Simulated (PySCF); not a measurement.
# Two-component Hartree-Fock for Pa⁶⁴⁺ (protactinium, charge +64)

Start: [Ar] 3d9; 3d3/2 filled at m_j = -3/2, -1/2, +1/2, +3/2; 3d5/2 filled at m_j = -3/2, -1/2, +1/2, +3/2, +5/2. Calculated with PySCF 2.14 in an uncontracted even-tempered set (15 s from 21 bohr⁻², ratio 2.8; 13 p from 28 bohr⁻², ratio 2.8; 8 d from 28 bohr⁻², ratio 2.8; 3 f from 99 bohr⁻², ratio 3): generalised Hartree-Fock with the X2C-1e Hamiltonian and a Gaussian nucleus; one run each with spin-orbit coupling (SO) switched off, then screened by Boettger's factors.

```tsv
spinor shell	electrons	ε, spin-free (eV)	ε, screened SO (eV)	weight of nominal j (screened SO)	rms radius, screened SO (bohr)
1s1/2	2	-117534.7	-117463.5	1.000	0.0155
2s1/2	2	-25391.9	-25369.5	1.000	0.0627
2p1/2	2	-21919.5	-24609.2	1.000	0.0526
2p3/2	4	-21919.5	-20953.5	1.000	0.0619
3s1/2	2	-9267.2	-9260.8	1.000	0.157
3p1/2	2	-8269.0	-8932.7	1.000	0.149
3p3/2	4	-8269.0	-8023.9	1.000	0.167
3d3/2	4	-7432.2	-7543.4	0.999	0.143
3d5/2	5	-7432.2	-7355.5	0.999	0.147
```

```
   quantity     spin-free   screened SO
E (hartree)  -23423.15440  -23500.41954
        M_J           5/2           5/2
       ⟨J²⟩         8.750         8.750
       ⟨L²⟩         6.000         6.160
       ⟨S²⟩         0.750         0.910
```

Each row is a mean over spinors that exchange with the open shell spreads, by up to 34.223 eV (3p3/2).

Breit and QED terms are absent; they matter most for the inner s and p1/2 levels.

Densities and radii are taken from the X2C orbitals without a picture-change correction, which distorts them close to the nucleus.

Without spin-orbit coupling the j labels of p, d and f shells carry no meaning; the spin-free column gives the mean over the occupied spinors of each nl shell.

Of two timed runs behind this, the shorter took 4.6 s of wall time and the longer 5.3 s, on one thread of Arm Neoverse V1. The hosts were shared with other jobs. Work shared with other runs, such as the integrals, isn't counted.
